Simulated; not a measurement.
The germanium ion Ge3+, 29 electrons, occupied as [Ar] 3d10 4s1.

Method: scalar-relativistic Kohn-Sham, PBEsol, spin-polarised, spherical densities, point nucleus; open shells are filled with parallel spins first; computed with a radial shooting solver on a logarithmic mesh with Libxc functionals.

Energy parts (eV):
total: -57013.045
kinetic: 58042.504
electron-nucleus: -136475.693
Hartree: 23518.926
exchange-correlation: -2098.781

Orbitals (lengths in bohr, moments of r in powers of bohr; <r^-3> diverges for s and p1/2; r(max) is where P^2 peaks):
| orbital | occ. | eigenvalue (eV) | <1/r> | <r^-3> | r(max) | <r^4> |
|---|---|---|---|---|---|---|
| 1s up | 1 | -10986.67 | 32.36 | - | 0.03075 | 0.00002279 |
| 1s down | 1 | -10986.58 | 32.36 | - | 0.03075 | 0.00002279 |
| 2s up | 1 | -1404.663 | 7.102 | - | 0.1761 | 0.004704 |
| 2s down | 1 | -1404.629 | 7.102 | - | 0.1761 | 0.004704 |
| 2p up | 3 | -1232.170 | 6.965 | 993.8 | 0.1412 | 0.003447 |
| 2p down | 3 | -1232.127 | 6.965 | 993.7 | 0.1412 | 0.003447 |
| 3s up | 1 | -202.1616 | 2.282 | - | 0.5427 | 0.3273 |
| 3s down | 1 | -202.0564 | 2.283 | - | 0.5427 | 0.3254 |
| 3p up | 3 | -149.4722 | 2.129 | 134.5 | 0.5433 | 0.4222 |
| 3p down | 3 | -149.3353 | 2.131 | 134.8 | 0.5432 | 0.4175 |
| 3d up | 5 | -63.2153 | 1.790 | 14.29 | 0.5030 | 1.060 |
| 3d down | 5 | -62.9267 | 1.800 | 14.42 | 0.5025 | 1.006 |
| 4s up | 1 | -41.1970 | 0.7142 | - | 1.622 | 22.20 |
| 4s down | 0 | -39.3527 | 0.7165 | - | 1.614 | 22.30 |
| 4p up | 0 | -30.7145 | 0.6103 | 12.47 | 1.856 | 40.93 |
| 4p down | 0 | -28.8682 | 0.6088 | 12.42 | 1.859 | 41.97 |
| 4d up | 0 | -17.0717 | 0.4295 | 1.006 | 2.658 | 173.4 |

The highest occupied level is 4s up at -41.197 eV. Spin moment in Bohr magnetons: 1. Summed over all electrons, <r^2> = 14.70 bohr^2, which gives a Langevin (diamagnetic) susceptibility term of -11.6 x 10^-6 cm^3/mol. For comparison, the ionisation energy in NIST's Atomic Spectra Database is 45.716 eV (measured). In exact Kohn-Sham theory the highest level is minus the ionisation energy, but local and semilocal functionals leave it too shallow, through self-interaction and a potential that decays too fast; potentials with the right tail come closer. The density falls to 0.001 e/bohr^3 at r = 3.03 bohr.

Cost: the calculation behind this took 0.25 s (wall time) on one thread of Arm Neoverse N1. The host was shared with other jobs, which can slow a run.
